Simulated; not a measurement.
`C[BH][Al]([CH3])[F]` + CH₃SH → `C[S][Al]([CH3])[F]` + `BC`  (cleavage of the Al–B bond)

Program: an electronic-structure code. Geometries: PBE0-D4/def2-TZVP. ΔE: electronic, gas phase. CCSD(T)/CBS adds triple-zeta CCSD(T) − MP2 to the extrapolated MP2 energy (def2 sets, frozen cores). This one scheme is used for every species. Functionals use def2-TZVPP. HSE06 is defined as in plane-wave codes. One conformer a species, not always the lowest.

`C[BH][Al]([CH3])[F]`:

Z-matrix (Å, degrees):
```
C
B 1 1.556
H 1 1.106 2 102.4
H 1 1.093 2 114.4 3 -113.0
H 1 1.091 2 117.4 3 115.9
Al 2 2.134 1 126.1 3 -95.3
H 2 1.206 1 115.5 3 80.1
F 6 1.664 2 116.0 1 -93.2
C 6 1.949 2 128.5 1 87.3
H 9 1.095 6 110.9 2 124.8
H 9 1.093 6 113.0 2 3.5
H 9 1.095 6 110.6 2 -117.3
```

CH₃SH:

Z-matrix (Å, degrees):
```
C
S 1 1.806
H 1 1.089 2 111.5
H 1 1.089 2 111.5 3 -123.8
H 1 1.090 2 106.2 3 118.1
H 2 1.342 1 97.1 3 61.9
```

`C[S][Al]([CH3])[F]`:

Z-matrix (Å, degrees):
```
C
S 1 1.824
H 1 1.089 2 108.6
H 1 1.089 2 108.8 3 -118.8
H 1 1.089 2 112.3 3 120.4
Al 2 2.166 1 101.1 3 -123.1
F 6 1.651 2 115.0 1 -179.8
C 6 1.940 2 124.9 1 0.3
H 8 1.094 6 111.7 2 -59.3
H 8 1.094 6 111.7 2 60.7
H 8 1.092 6 110.3 2 -179.4
```

`BC`:

Z-matrix (Å, degrees):
```
C
B 1 1.548
H 1 1.091 2 115.2
H 1 1.105 2 103.3 3 -114.8
H 1 1.091 2 115.2 3 130.4
H 2 1.199 1 120.9 3 -157.0
H 2 1.199 1 120.9 3 26.7
```

Problem. Is it downhill or uphill in electronic energy at CCSD(T)/CBS, and by how much? (Best estimate.)

Solution. The program gave: Downhill: ΔE = -1.48 eV.

Problem. What do these levels give: revPBE-D4, r2SCAN0-D4, HSE06-D4, PBE-QIDH, PBE, HF/def2-TZVPP? (Best estimate.)

Solution. The program gave: revPBE-D4 -1.39, r2SCAN0-D4 -1.52, HSE06-D4 -1.42, PBE-QIDH -1.49, PBE -1.34, HF/def2-TZVPP -1.50 eV.

Problem. What do rigid-rotor, harmonic-oscillator terms from PBE0-D4/def2-TZVP frequencies (298.15 K, 1 bar) make of the CCSD(T)/CBS value? (Estimate.)

Solution. The calculation gave: ΔZPE = +0.03 eV, ΔH = -1.45 eV, ΔS = -12 J/(mol·K), ΔG = -1.41 eV. Modes under 50 cm⁻¹ make the entropy rough.

Largest T1 diagnostic among the species: 0.011.

From BLYP to BHLYP (50 % exact exchange), in def2-TZVPP and without D4, ΔE moves by −0.11 eV. The D4 term adds −0.05 eV with B3LYP and −0.03 eV with PBE0; it sums over pairs of atoms, weighted by their polarisabilities, and B3LYP, whose exchange is more repulsive, gets the larger term.

B3LYP here is the variant with VWN-RPA as its local correlation; programs differ in this.

Wall times of runs on species here (6 to 12 atoms): revPBE-D4/def2-TZVPP single point (4 runs), 0.3 to 2.7 s each; PBE0-D4/def2-TZVPP single point (4 runs), 0.35 to 4.5 s each; PBE-D4/def2-TZVPP single point (4 runs), 0.4 to 3.3 s each; CCSD(T)/def2-TZVPP single point (4 runs), 1.4 s to 2.5 min each; PBE0-D4/def2-TZVP relaxation (4 runs), 2.7 s to 2.2 min each; PBE0-D4/def2-TZVP vibrational analysis (4 runs), 7.5 s to 2.5 min each. They ran on 2 to 4 threads of various AMD EPYC and Intel Xeon processors (where recorded). Some hosts were shared, so the times are rough. The program was a development build.
